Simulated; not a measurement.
A geometry optimisation was started from the structure below. Ti(OH)4 (intended: SMILES [OH][Ti]([OH])([OH])[OH]), bond O2-H3 stretched by 0.9 A.

```xyz
9

Ti    -0.0787    -0.0760    -0.0716
O      1.2940    -0.3779    -1.0729
H      3.1374    -0.1421    -1.0531
O      0.3695    -0.0022     1.6030
H      0.3492     0.7904     2.1471
O     -0.7852     1.4635    -0.4695
H     -1.4244     1.6181    -1.1710
O     -1.2912    -1.3046    -0.2746
H     -1.5706    -1.9694     0.3623
```
Charge 0, spin multiplicity 1.

**Question.** Where does a relaxation with PBE0-D3(BJ)/def2-TZVP, restricted take it?

**Answer.** After 36 energy evaluations the energy has fallen by 120.0 kcal/mol and the intended bonds are there. Against the start: Newly counted as bonds: O2–H3 (1.86 → 0.96 Å). The end point (C1): minimum.

Final geometry:
Distances (Å): Ti1–O2 1.805, Ti1–O4 1.801, Ti1–O6 1.801, Ti1–O8 1.798, O2–H3 0.958, O4–H5 0.958, O6–H7 0.958, O8–H9 0.958; angles (°): O2–Ti1–O4 110.3, O2–Ti1–O6 110.4, O2–Ti1–O8 108.1, O4–Ti1–O6 107.0, O4–Ti1–O8 110.8, O6–Ti1–O8 110.3, Ti1–O2–H3 129.6, Ti1–O4–H5 129.0, Ti1–O6–H7 131.0, Ti1–O8–H9 130.5.

Bonds are judged by distance (1.2 times the sum of covalent radii, 1.32 for bridging hydrogen, 1.5 where pieces are held stiffly; atoms across a flat four-ring of two O, N, S or halogen bridges, and doubly bridged s-block atoms, are not joined).
